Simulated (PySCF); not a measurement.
# Finite-field polarisability of F⁺ (fluorine, charge +1)

[He] 2s2 2p4, high-spin 3P determinant. Computed with PySCF 2.14 in aug-pcseg-3, with no relativity, point nucleus. Frozen: 1s2. Energy changes in a uniform field (μhartree):

```json
{"axis": "x", "F (au)": "0.011", "HF": "-108.389", "MP2": "-110.578", "CCSD": "-110.469", "CCSD(T)": "-110.776"}
{"axis": "x", "F (au)": "0.022", "HF": "-433.622", "MP2": "-442.397", "CCSD": "-441.962", "CCSD(T)": "-443.190"}
{"axis": "y", "F (au)": "0.011", "HF": "-94.877", "MP2": "-99.148", "CCSD": "-99.660", "CCSD(T)": "-100.124"}
{"axis": "y", "F (au)": "0.022", "HF": "-379.676", "MP2": "-396.796", "CCSD": "-398.845", "CCSD(T)": "-400.705"}
```

By symmetry the remaining axis equals x.

Q: Derive α along x at CCSD(T) from the two fields.

A: With ΔE = −αF²/2 − γF⁴/24, α = −(16 ΔE(F) − ΔE(2F))/(6F²) = 1.831 bohr³.

Q: And the mean polarisability at each level?

A: The components xx, yy, zz at CCSD(T) are 1.831, 1.655, 1.831, the third axis being equal by symmetry to one of the two computed. Means: HF 1.717, MP2 1.765, CCSD 1.766, CCSD(T) 1.772 bohr³.
